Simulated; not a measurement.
Q: Excited configurations of neutral radium: one electron is placed in a higher orbital outside [Rn] 7s1. The ground configuration is [Rn] 7s2. Calculated with a radial shooting solver on a logarithmic mesh with Libxc functionals: Dirac Kohn-Sham, PBE, spin-unpolarised, spherical densities, point nucleus; open shells fill j = l - 1/2 first. Excitation = E - E(ground); binding = E(ion) - E, where the ion is the core of charge +1; n* = 1/sqrt(2 binding) in atomic units, and the quantum defect is n - n*.

| outer orbital | excitation (eV) | binding (eV) | n* | quantum defect | eigenvalue (eV) | <r> (bohr) |
|---|---|---|---|---|---|---|
| 7p1/2 | 2.030 | 3.413 | 1.997 | 5.003 | -1.771 | 6.090 |
| 7d3/2 | 4.027 | 1.416 | 3.100 | 3.900 | -0.712 | 12.43 |
| 7f5/2 | 4.827 | 0.616 | 4.702 | 2.298 | -0.353 | 30.72 |

Estimate the row for 5f5/2.

A: excitation (eV) 4.433; binding (eV) 1.009; n* 3.671; quantum defect 1.329; eigenvalue (eV) -0.377; <r> (bohr) 14.76. The Delta-SCF ionisation energy is 5.442 eV (NIST Atomic Spectra Database: 5.278 eV, measured). Self-interaction in the functional shifts the binding energies and quantum defects, so they are the method's values and not measured ones. Spin polarisation and multiplet splitting are left out, so open shells lie too high by an amount that depends on their filling.

Beside tabulated values, note that spin-unpolarised runs miss the spin-polarisation part of the exchange energy of open shells.

Timing: 6 timed runs behind this took 0.3 to 2.3 s of wall time each (median 0.33 s), on one thread of Intel Xeon Platinum 8259CL. The hosts were shared, so the times are rough.
